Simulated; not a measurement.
Values are calculated unless marked as measured or tabulated.
Bh X, configuration [Rn] 5f12 (the NIST ground configuration).

Level of theory: scalar-relativistic Kohn-Sham, exchange-only LDA, spin-polarised, spherical densities, point nucleus; open shells are filled with parallel spins first (spin-orbit coupling, left out, can overturn this in heavy ions) (a radial shooting solver on a logarithmic mesh with Libxc functionals).

Energy parts (hartree):
| part | energy |
|---|---|
| total | -41517.1031 |
| kinetic | 53581.0770 |
| electron-nucleus | -108995.7059 |
| Hartree | 14487.6516 |
| exchange | -590.1258 |

Orbitals (lengths in bohr, moments of r in powers of bohr):
orbital  occ.  eigenvalue (hartree)      <r^2>      <r>
1s up       1             -6277.001  0.0001634  0.01063
1s down     1             -6277.001  0.0001634  0.01063
2s up       1             -1253.855   0.002394  0.04466
2s down     1             -1253.854   0.002394  0.04466
2p up       3             -967.9357   0.002398  0.04413
2p down     3             -967.9344   0.002398  0.04413
3s up       1             -335.0950    0.01551   0.1162
3s down     1             -335.0780    0.01551   0.1162
3p up       3             -258.4014    0.01809   0.1247
3p down     3             -258.3831    0.01809   0.1247
3d up       5             -208.2378    0.01534   0.1146
3d down     5             -208.2225    0.01534   0.1146
4s up       1             -96.62825    0.06963   0.2483
4s down     1             -96.61545    0.06963   0.2483
4p up       3             -71.80872    0.08641   0.2759
4p down     3             -71.79682    0.08640   0.2759
4d up       5             -52.70891    0.09314   0.2848
4d down     5             -52.69568    0.09312   0.2848
4f up       7             -34.29011    0.08545   0.2720
4f down     7             -34.27210    0.08541   0.2719
5s up       1             -27.53551     0.2731   0.4942
5s down     1             -27.48651     0.2728   0.4940
5p up       3             -19.36202     0.3616   0.5677
5p down     3             -19.30315     0.3613   0.5675
5d up       5             -12.53068     0.4690   0.6436
5d down     5             -12.46797     0.4690   0.6436
5f up       7              -6.19939     0.7193   0.7875
5f down     5              -6.13941     0.7228   0.7892
6s up       1              -8.31585      1.134    1.011
6s down     1              -8.26942      1.139    1.013
6p up       3              -6.06669      1.643    1.216
6p down     3              -6.03432      1.652    1.220

The highest occupied level is 6p down at -164.20 eV. The density falls to 0.001 e/bohr^3 at r = 2.55 bohr. Spin moment in Bohr magnetons: 2. For comparison, the ionisation energy in NIST's Atomic Spectra Database is 178 eV (theoretical). In exact Kohn-Sham theory the highest level is minus the ionisation energy, but local and semilocal functionals leave it too shallow, through self-interaction and a potential that decays too fast; potentials with the right tail come closer. Summed over all electrons, <r^2> = 31.31 bohr^2, which gives a Langevin (diamagnetic) susceptibility term of -24.8 x 10^-6 cm^3/mol.

Cost: the calculation behind this took 0.39 s of wall time on one thread (processor not recorded).
